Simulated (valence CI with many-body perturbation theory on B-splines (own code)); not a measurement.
**Forbidden lines of Ds⁷⁺**

Level of theory: relativistic CI+MBPT: three valence electrons over a frozen Dirac-Fock core [Rn] 5f14, radial functions for each j: 9 s, 9 p, 10 d, 8 f, 5 g, 3 h, 1 i, with the one-electron correlation potential Σ1, the two-electron term Σ2, the three-electron term Σ3, Breit, model QED; selected CI, second order for the rest, scaled by the run's own slope (own B-spline code, finite nucleus).

No measured levels were compared; by estimate terms of the open shell hold to 2 to 4 % of their energy, and close levels can change places; different configurations can be misplaced against each other by 1,000 to 8,000 cm⁻¹. Core correlation moves these levels by up to 17000 cm⁻¹, and in measured spectra 5 to 20 % of such shifts remained as error; rates that hang on mixing are uncertain with them. The list stops below the first excitations out of the core. The start configuration was taken from a lighter ion of the sequence.

Lines 1 to 50 of 120 in falling wavelength, among levels below 34.477 eV, chosen from the decays that carry over 1 % of a level's rate. Wavelengths and rates use the calculated energies, so an error of 2000 cm⁻¹ moves a line at 64230 Å by 130 % and its rate by three times that or more. Electric multipoles are in the length gauge, E1 and E2 with the static RPA response of the core. S is in atomic units (e²a₀⁴ for E2 and M2, e²a₀⁶ for E3), for M1 in squared Bohr magnetons. Weak lines are less certain than strong ones. Lines between different terms over intervals too small for the method are left out, as are lines whose strength nearly cancels. Intervals below about 2000 cm⁻¹, as at the head of this list, are uncertain by tens of per cent.

Levels are named by their leading jj configuration (3d3/2^4 stands for four electrons in 3d with j = 3/2), which in mixed levels can hold well under half, so a name can repeat and another be missing. Letters in brackets count levels of one name in rising energy.

```tsv
λ vac (Å)	Upper	Lower	Type	A (s⁻¹)	S (a.u.)
64230	(6d3/2^2 6d5/2) J=9/2	(6d3/2^2 6d5/2) J=7/2	M1	3.34e-02	3.28e+00
26370	(6d3/2^2 6d5/2) J=1/2	(6d3/2^2 6d5/2) J=3/2	M1	1.21e+00	1.65e+00
12250	(6d3/2^2 6d5/2) J=7/2	(6d3/2^2 6d5/2) J=5/2 [a]	M1	1.00e+01	5.48e+00
11440	(6d3/2 6d5/2^2) J=11/2	(6d3/2 6d5/2^2) J=9/2	M1	3.63e+00	2.42e+00
11190	(6d3/2 6d5/2^2) J=5/2 [b]	(6d3/2 6d5/2^2) J=3/2 [a]	M1	5.44e+00	1.70e+00
7640	(6d3/2 6d5/2^2) J=5/2 [a]	(6d3/2 6d5/2^2) J=7/2 [a]	M1	7.53e+00	7.47e-01
6012	(6d5/2^3) J=3/2	(6d3/2 6d5/2^2) J=3/2 [b]	M1	1.86e+01	5.99e-01
5918	(6d3/2 6d5/2 7s) J=3/2 [a]	(6d3/2^2 7s) J=1/2	M1	6.95e+01	2.13e+00
5561	(6d3/2 6d5/2^2) J=5/2 [a]	(6d3/2^2 6d5/2) J=5/2 [b]	M1	5.06e+01	1.94e+00
5506	(6d3/2^2 6d5/2) J=5/2 [b]	(6d3/2^2 6d5/2) J=7/2	M1	6.24e+00	2.32e-01
5310	(6d3/2 6d5/2^2) J=7/2 [b]	(6d3/2 6d5/2^2) J=7/2 [a]	M1	1.38e+01	6.12e-01
4857	(6d3/2 6d5/2^2) J=5/2 [b]	(6d3/2^2 6d5/2) J=5/2 [b]	M1	8.27e+01	2.11e+00
4780	(6d3/2^2 6d5/2) J=5/2 [b]	(6d3/2^2 6d5/2) J=3/2	M1	5.04e+01	1.22e+00
4687	(6d5/2^3) J=9/2	(6d3/2 6d5/2^2) J=11/2	M1	2.37e+01	9.06e-01
4532	(6d3/2 6d5/2 7s) J=7/2 [a]	(6d3/2^2 7s) J=5/2	M1	2.93e+02	8.08e+00
4400	(6d3/2^2 6d5/2) J=5/2 [a]	(6d3/2^3) J=3/2	M1	3.26e+02	6.18e+00
4373	(6d3/2 6d5/2^2) J=3/2 [b]	(6d3/2 6d5/2^2) J=1/2	M1	6.56e+01	8.13e-01
4337	(6d3/2 6d5/2^2) J=7/2 [a]	(6d3/2^2 6d5/2) J=7/2	M1	1.29e+02	3.11e+00
4292	(6d3/2 6d5/2^2) J=3/2 [b]	(6d3/2 6d5/2^2) J=3/2 [a]	M1	9.43e+01	1.11e+00
4217	(6d5/2^3) J=5/2	(6d3/2 6d5/2^2) J=3/2 [b]	M1	3.62e+01	6.04e-01
4215	(6d3/2 6d5/2^2) J=7/2 [b]	(6d3/2^2 6d5/2) J=5/2 [b]	M1	1.93e+01	4.28e-01
4012	(6d3/2 6d5/2^2) J=9/2	(6d3/2^2 6d5/2) J=9/2	M1	2.41e+02	5.77e+00
3799	(6d3/2^2 6d5/2) J=5/2 [b]	(6d3/2^2 6d5/2) J=5/2 [a]	M1	1.09e+01	1.33e-01
3776	(6d3/2 6d5/2^2) J=9/2	(6d3/2^2 6d5/2) J=7/2	M1	1.62e+02	3.24e+00
3555	(6d3/2^2 6d5/2) J=3/2	(6d3/2^3) J=3/2	M1	2.75e+02	1.83e+00
3474	(6d3/2 6d5/2^2) J=3/2 [a]	(6d3/2^2 6d5/2) J=1/2	M1	9.28e+01	5.77e-01
3423	(6d3/2 6d5/2^2) J=1/2	(6d3/2^2 6d5/2) J=1/2	M1	4.92e+02	1.46e+00
3325	(6d5/2^3) J=9/2	(6d3/2 6d5/2^2) J=9/2	M1	3.63e+02	4.95e+00
3237	(6d3/2^2 6d5/2) J=7/2	(6d3/2^3) J=3/2	E2	4.58e-01	1.16e+00
3226	(6d5/2^3) J=3/2	(6d3/2 6d5/2^2) J=5/2 [b]	M1	2.93e+01	1.46e-01
3203	(6d3/2 6d5/2^2) J=7/2 [a]	(6d3/2^2 6d5/2) J=5/2 [a]	M1	5.84e+02	5.69e+00
3133	(6d3/2^2 6d5/2) J=1/2	(6d3/2^3) J=3/2	M1	1.00e+02	2.28e-01
3133	(6d3/2^2 6d5/2) J=1/2	(6d3/2^3) J=3/2	E2	4.42e+00	2.38e+00
3070	(6d3/2 6d5/2^2) J=3/2 [a]	(6d3/2^2 6d5/2) J=3/2	M1	5.56e+02	2.38e+00
3030	(6d3/2 6d5/2^2) J=1/2	(6d3/2^2 6d5/2) J=3/2	M1	3.11e+01	6.40e-02
2985	(6d5/2^3) J=9/2	(6d3/2 6d5/2^2) J=7/2 [a]	M1	5.19e+02	5.12e+00
2976	(6d5/2^3) J=3/2	(6d3/2 6d5/2^2) J=5/2 [a]	M1	3.20e+02	1.25e+00
2970	(6d3/2 6d5/2^2) J=11/2	(6d3/2^2 6d5/2) J=9/2	M1	1.83e+02	2.13e+00
2953	(6d3/2 6d5/2 7s) J=5/2 [a]	(6d3/2^2 7s) J=3/2	M1	3.29e+02	1.88e+00
2862	(6d5/2^3) J=5/2	(6d3/2 6d5/2^2) J=7/2 [b]	M1	1.30e+02	6.77e-01
2861	(6d3/2 6d5/2^2) J=3/2 [b]	(6d3/2^2 6d5/2) J=5/2 [b]	M1	2.81e+02	9.75e-01
2767	(6d3/2 6d5/2^2) J=5/2 [a]	(6d3/2^2 6d5/2) J=7/2	M1	2.60e+01	1.22e-01
2644	(6d3/2 6d5/2 7s) J=3/2 [a]	(6d3/2^2 7s) J=3/2	M1	7.63e+01	2.09e-01
2633	(6d3/2 6d5/2^2) J=3/2 [a]	(6d3/2^2 6d5/2) J=5/2 [a]	M1	2.61e+02	7.07e-01
2626	(6d5/2^3) J=5/2	(6d3/2 6d5/2^2) J=5/2 [b]	M1	2.56e+02	1.03e+00
2580	(6d3/2 6d5/2^2) J=5/2 [b]	(6d3/2^2 6d5/2) J=7/2	M1	1.47e+02	5.61e-01
2570	(6d3/2 6d5/2^2) J=5/2 [a]	(6d3/2^2 6d5/2) J=3/2	M1	2.86e+02	1.08e+00
2532	(6d5/2^3) J=3/2	(6d3/2 6d5/2^2) J=1/2	M1	1.70e+02	4.09e-01
2504	(6d5/2^3) J=3/2	(6d3/2 6d5/2^2) J=3/2 [a]	M1	2.57e+02	5.98e-01
2479	(6d3/2 6d5/2^2) J=7/2 [b]	(6d3/2^2 6d5/2) J=9/2	M1	9.33e+01	4.22e-01
```

Cost: the calculation behind this needed 3 min of wall time on one thread of Intel Xeon at 2.3 GHz. The host was shared with other jobs.
